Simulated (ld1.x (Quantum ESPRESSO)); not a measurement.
**Building the ultrasoft potential for scandium (Sc) (PBE, scalar-relativistic).**

Input for ld1.x (Quantum ESPRESSO) 7.5:

```
&input
   title='Sc', zed=21., rel=1, dft='PBE', iswitch=3,
   config='[Ar] 3d1 4s0.5 4p0',
   nld=3, rlderiv=2.55, eminld=-7.0, emaxld=5.0, deld=0.02
 /
 &inputp
   pseudotype=3, tm=.true., lloc=-1, rcloc=1.55,
   nlcc=.false.,
   which_augfun='PSQ', rmatch_augfun_nc=.true.,
   file_pseudopw='Sc.UPF', file_wfcaegen='ae.wfc', file_wfcncgen='nc.wfc', file_beta='beta', file_chi='chi', file_wfcusgen='us.wfc'
 /
6
3S  1  0   2.00   0.00  1.60  1.85  0.0
4S  2  0   0.50   0.00  1.60  1.85  0.0
3P  2  1   6.00   0.00  2.10  2.35  0.0
4P  3  1   0.00   0.00  2.10  2.35  0.0
3D  3  2   1.00   0.00  1.35  1.75  0.0
3D  3  2   0.00  -0.40  1.35  1.75  0.0
 &test
   configts(1)='3s2 3p6 3d1 4s0.5 4p0'
 /
```

Command:

```bash
ld1.x < Sc.in > Sc.out
```

Resulting log (shortened: banner, matrices, multipoles, cross overlaps and the repeated all-electron block are left out):

```
Program LD1 v.7.5
     --------------------------- All-electron run ----------------------------

     Sc
     scalar relativistic calculation

     atomic number is 21.00
     dft =PBE   lsd =0 sic =0 latt =0  beta=0.20 tr2=1.0E-14
     Exchange-correlation= PBE
                           (   1   4   3   4   0   0   0)
     mesh =1173 r(mesh) = 100.03074 a.u. xmin = -7.00 dx = 0.01250
     1 Ry =  13.60569312 eV, c = 137.03599908

     n l     nl                  e(Ry)          e(Ha)          e(eV)
     1 0     1S 1( 2.00)      -324.0204      -162.0102     -4408.5222
     2 0     2S 1( 2.00)       -35.6757       -17.8378      -485.3920
     2 1     2P 1( 6.00)       -29.3509       -14.6754      -399.3392
     3 0     3S 1( 2.00)        -4.8553        -2.4276       -66.0595
     3 1     3P 1( 6.00)        -3.2803        -1.6402       -44.6312
     3 2     3D 1( 1.00)        -1.0141        -0.5070       -13.7975
     4 0     4S 1( 0.50)        -0.9362        -0.4681       -12.7375
     4 1     4P 1( 0.00)        -0.6612        -0.3306        -8.9968

     final scf error:  9.7E-15 reached in  23 iterations

     Etot =   -1527.195755 Ry,    -763.597877 Ha,  -20778.556778 eV

     Ekin =    1538.839577 Ry,     769.419788 Ha,   20936.979050 eV
     Encl =   -3612.343727 Ry,   -1806.171863 Ha,  -49148.440201 eV
     Eh   =     623.586068 Ry,     311.793034 Ha,    8484.320671 eV
     Exc  =     -77.277673 Ry,     -38.638836 Ha,   -1051.416299 eV

     normalization and overlap integrals

     s(1S/1S) =  1.000000  <r> =   0.0730  <r2> =    0.0072  r(max) =   0.0476
     s(2S/2S) =  1.000000  <r> =   0.3435  <r2> =    0.1396  r(max) =   0.2845
     s(2P/2P) =  1.000000  <r> =   0.3076  <r2> =    0.1169  r(max) =   0.2329
     s(3S/3S) =  1.000000  <r> =   1.0743  <r2> =    1.3310  r(max) =   0.9213
     s(3P/3P) =  1.000000  <r> =   1.1655  <r2> =    1.5990  r(max) =   0.9685
     s(3D/3D) =  1.000000  <r> =   1.6327  <r2> =    3.4395  r(max) =   1.0838
     s(4S/4S) =  1.000000  <r> =   3.2251  <r2> =   11.7795  r(max) =   2.8377
     s(4P/4P) =  1.000000  <r> =   3.8803  <r2> =   17.0888  r(max) =   3.3803

     ------------------------ End of All-electron run ------------------------

     --------------------- Generating US pseudopotential ---------------------

      Generating local potential from pseudized AE potential:
      Matching radius rcloc =   1.5500

      Local pseudo, rcloc= 1.538 Estimated cut-off energy=    10.06 Ry
      Wfc-us  3S rcutus= 1.832  Estimated cut-off energy=    16.25 Ry
      Wfc-us  4S rcutus= 1.832  Estimated cut-off energy=    33.53 Ry
      Wfc-us  3P rcutus= 2.352  Estimated cut-off energy=    15.74 Ry
      Wfc-us  4P rcutus= 2.352  Estimated cut-off energy=    30.08 Ry
      Wfc-us  3D rcutus= 1.743  Estimated cut-off energy=    37.57 Ry
      Wfc-us  3D rcutus= 1.743  Estimated cut-off energy=    41.05 Ry

     Q pseudized with Bessel functions
     Expected ecutrho=     225.7157 due to l1=  2   l2=  2

     ------------------- End of pseudopotential generation -------------------

     Computing logarithmic derivative in   2.55167
     Computing logarithmic derivative in   2.55167
     Computing the partial wave expansion
     R is outside the sphere for l=    0 j= 0.00
     R is outside the sphere for l=    0 j= 0.00
     R is outside the sphere for l=    1 j= 0.00
     R is outside the sphere for l=    1 j= 0.00
     R is outside the sphere for l=    2 j= 0.00
     R is outside the sphere for l=    2 j= 0.00

     ---------------------- Testing the pseudopotential ----------------------

     Sc
     scalar relativistic calculation

     atomic number is 21.00   valence charge is 11.00
     dft =PBE   lsd =0 sic =0 latt =0  beta=0.20 tr2=1.0E-14
     mesh =1173 r(mesh) = 100.03074 xmin = -7.00 dx = 0.01250

     n l     nl             e AE (Ry)        e PS (Ry)    De AE-PS (Ry)
     1 0     3S   1( 2.00)       -4.85528       -4.85526       -0.00002
     2 1     3P   1( 6.00)       -3.28033       -3.28031       -0.00002
     3 2     3D   1( 1.00)       -1.01410       -1.01409       -0.00001
     2 0     4S   1( 0.50)       -0.93619       -0.93618       -0.00001
     3 1     4P   1( 0.00)       -0.66125       -0.66125        0.00000

     eps = 4.8E-17  iter =  4

     Etot =   -1527.195755 Ry,    -763.597877 Ha,  -20778.556778 eV
     Etotps =   -93.820884 Ry,     -46.910442 Ha,   -1276.498153 eV

     Ekin =      16.424500 Ry,       8.212250 Ha,     223.466703 eV
     Encl =    -185.968793 Ry,     -92.984396 Ha,   -2530.234323 eV
     Ehrt =      66.382727 Ry,      33.191364 Ha,     903.183016 eV
     Ecxc =     -11.472572 Ry,      -5.736286 Ha,    -156.092294 eV
     Epseu=      20.813254 Ry,      10.406627 Ha,     283.178745 eV

     ---------------------- End of pseudopotential test ----------------------
```

The ghost test of this file was not conclusive. Its overlap operator is not positive definite in a basis up to 400 Ry (lowest eigenvalue p -4.83), so the file is unfit for use: the generalised eigenproblem breaks down once the basis is large enough, and its test numbers describe a broken file.

Generation and configuration tests took about 1.7 s on one core of a shared server CPU.

Transferability test of the new file with ld1.x, input:

```
&input
   title='Sc', zed=21., rel=1, dft='PBE', iswitch=2,
   config='[Ar] 3d1 4s0.5 4p0'
 /
 &test
   file_pseudo='Sc.UPF', nconf=8,
   configts(1)='3s2 3p6 3d1 4s0.5 4p0',
   configts(2)='3s2 3p6 3d1 4s2 4p0',
   configts(3)='3s2 3p6 3d1 4s1 4p0',
   configts(4)='3s2 3p6 3d1 4s0 4p0',
   configts(5)='3s2 3p6 3d2 4s1 4p0',
   configts(6)='3s2 3p6 3d1 4s1.5 4p0',
   configts(7)='3s2 3p5 3d1 4s2 4p0',
   configts(8)='3s2 3p6 3d0 4s2 4p0'
 /
```

```bash
ld1.x < Sc.test.in > Sc.test.out
```

Pseudopotential blocks of its output, shortened (energy terms left out; the distinct warnings before each block abridged to one line each):

```
     ---------------------- Testing the pseudopotential ----------------------

     n l     nl             e AE (Ry)        e PS (Ry)    De AE-PS (Ry)
     1 0     3S   1( 2.00)       -4.85528       -4.85526       -0.00002
     2 1     3P   1( 6.00)       -3.28033       -3.28031       -0.00002
     3 2     3D   1( 1.00)       -1.01410       -1.01409       -0.00001
     2 0     4S   1( 0.50)       -0.93619       -0.93618       -0.00001
     3 1     4P   1( 0.00)       -0.66125       -0.66125        0.00000

     eps = 4.8E-17  iter =  4

     Etot =   -1527.195755 Ry,    -763.597877 Ha,  -20778.556778 eV
     Etotps =   -93.820884 Ry,     -46.910442 Ha,   -1276.498153 eV

     ---------------------- End of pseudopotential test ----------------------

          ---------------------- Testing the pseudopotential ----------------------

     n l     nl             e AE (Ry)        e PS (Ry)    De AE-PS (Ry)
     1 0     3S   1( 2.00)       -4.04529       -4.03788       -0.00740  !
     2 1     3P   1( 6.00)       -2.47136       -2.46530       -0.00605  !
     3 2     3D   1( 1.00)       -0.23765       -0.23605       -0.00160
     2 0     4S   1( 2.00)       -0.30744       -0.30732       -0.00012
     3 1     4P   1( 0.00)       -0.10784       -0.11523        0.00739  !

     eps = 8.7E-15  iter = 10

     Etot =   -1528.114898 Ry,    -764.057449 Ha,  -20791.062354 eV
     Etotps =   -94.739608 Ry,     -47.369804 Ha,   -1288.998031 eV
     dEtot_ae =      -0.919143 Ry
     dEtot_ps =      -0.918724 Ry,   Delta E=      -0.000419 Ry

     ---------------------- End of pseudopotential test ----------------------

          ---------------------- Testing the pseudopotential ----------------------

     n l     nl             e AE (Ry)        e PS (Ry)    De AE-PS (Ry)
     1 0     3S   1( 2.00)       -4.55962       -4.55454       -0.00508  !
     2 1     3P   1( 6.00)       -2.98553       -2.98120       -0.00433
     3 2     3D   1( 1.00)       -0.73259       -0.73083       -0.00176
     2 0     4S   1( 1.00)       -0.71496       -0.71451       -0.00044
     3 1     4P   1( 0.00)       -0.46454       -0.46749        0.00295

     eps = 8.0E-15  iter =  9

     Etot =   -1527.608007 Ry,    -763.804003 Ha,  -20784.165754 eV
     Etotps =   -94.233010 Ry,     -47.116505 Ha,   -1282.105411 eV
     dEtot_ae =      -0.412252 Ry
     dEtot_ps =      -0.412126 Ry,   Delta E=      -0.000126 Ry

     ---------------------- End of pseudopotential test ----------------------

          ---------------------- Testing the pseudopotential ----------------------

     n l     nl             e AE (Ry)        e PS (Ry)    De AE-PS (Ry)
     1 0     3S   1( 2.00)       -5.17445       -5.18484        0.01039  !
     2 1     3P   1( 6.00)       -3.59787       -3.60697        0.00910  !
     3 2     3D   1( 1.00)       -1.31651       -1.32138        0.00487
     2 0     4S   1( 0.00)       -1.16788       -1.16974        0.00186
     3 1     4P   1( 0.00)       -0.86361       -0.86176       -0.00186

     eps = 1.4E-16  iter =  7

     Etot =   -1526.669560 Ry,    -763.334780 Ha,  -20771.397535 eV
     Etotps =   -93.294273 Ry,     -46.647136 Ha,   -1269.333245 eV
     dEtot_ae =       0.526195 Ry
     dEtot_ps =       0.526611 Ry,   Delta E=      -0.000416 Ry

     ---------------------- End of pseudopotential test ----------------------

          ---------------------- Testing the pseudopotential ----------------------

     n l     nl             e AE (Ry)        e PS (Ry)    De AE-PS (Ry)
     1 0     3S   1( 2.00)       -3.83249       -3.81805       -0.01444  !
     2 1     3P   1( 6.00)       -2.27013       -2.25672       -0.01341  !
     3 2     3D   1( 2.00)       -0.10033       -0.09872       -0.00160
     2 0     4S   1( 1.00)       -0.26152       -0.26367        0.00215
     3 1     4P   1( 0.00)       -0.08693       -0.11301        0.02608  !

     eps = 9.8E-15  iter = 10

     Etot =   -1527.992327 Ry,    -763.996163 Ha,  -20789.394689 eV
     Etotps =   -94.613618 Ry,     -47.306809 Ha,   -1287.283852 eV
     dEtot_ae =      -0.796572 Ry
     dEtot_ps =      -0.792734 Ry,   Delta E=      -0.003838 Ry

     ---------------------- End of pseudopotential test ----------------------

          ---------------------- Testing the pseudopotential ----------------------

     n l     nl             e AE (Ry)        e PS (Ry)    De AE-PS (Ry)
     1 0     3S   1( 2.00)       -4.28876       -4.28166       -0.00709  !
     2 1     3P   1( 6.00)       -2.71495       -2.70901       -0.00594  !
     3 2     3D   1( 1.00)       -0.47295       -0.47096       -0.00200
     2 0     4S   1( 1.50)       -0.50481       -0.50446       -0.00034
     3 1     4P   1( 0.00)       -0.27901       -0.28477        0.00576  !

     eps = 9.2E-15  iter =  7

     Etot =   -1527.912469 Ry,    -763.956235 Ha,  -20788.308178 eV
     Etotps =   -94.537280 Ry,     -47.268640 Ha,   -1286.245226 eV
     dEtot_ae =      -0.716715 Ry
     dEtot_ps =      -0.716397 Ry,   Delta E=      -0.000318 Ry

     ---------------------- End of pseudopotential test ----------------------

          Warning: n=2, l=1 expected 0 nodes, found 1
     ---------------------- Testing the pseudopotential ----------------------

     n l     nl             e AE (Ry)        e PS (Ry)    De AE-PS (Ry)
     1 0     3S   1( 2.00)       -5.07379       -5.11288        0.03909  !
     2 1     3P   1( 5.00)       -3.47299       -3.50564        0.03265  !
     3 2     3D   1( 1.00)       -1.12452       -1.14691        0.02239  !
     2 0     4S   1( 2.00)       -0.84732       -0.85362        0.00630  !
     3 1     4P   1( 0.00)       -0.55672       -0.54368       -0.01304  !

     eps = 5.6E-15  iter = 13

     Etot =   -1525.161927 Ry,    -762.580964 Ha,  -20750.885146 eV
     Etotps =   -91.769892 Ry,     -45.884946 Ha,   -1248.592987 eV
     dEtot_ae =       2.033827 Ry
     dEtot_ps =       2.050992 Ry,   Delta E=      -0.017164 Ry

     ---------------------- End of pseudopotential test ----------------------

          ---------------------- Testing the pseudopotential ----------------------

     n l     nl             e AE (Ry)        e PS (Ry)    De AE-PS (Ry)
     1 0     3S   1( 2.00)       -4.96413       -4.99323        0.02910  !
     2 1     3P   1( 6.00)       -3.36895       -3.39604        0.02708  !
     3 2     3D   1( 0.00)       -1.04314       -1.06201        0.01887  !
     2 0     4S   1( 2.00)       -0.83084       -0.83392        0.00308
     3 1     4P   1( 0.00)       -0.54780       -0.54229       -0.00551  !

     eps = 2.2E-15  iter = 14

     Etot =   -1527.498884 Ry,    -763.749442 Ha,  -20782.681065 eV
     Etotps =   -94.117250 Ry,     -47.058625 Ha,   -1280.530415 eV
     dEtot_ae =      -0.303130 Ry
     dEtot_ps =      -0.296366 Ry,   Delta E=      -0.006764 Ry

     ---------------------- End of pseudopotential test ----------------------
```
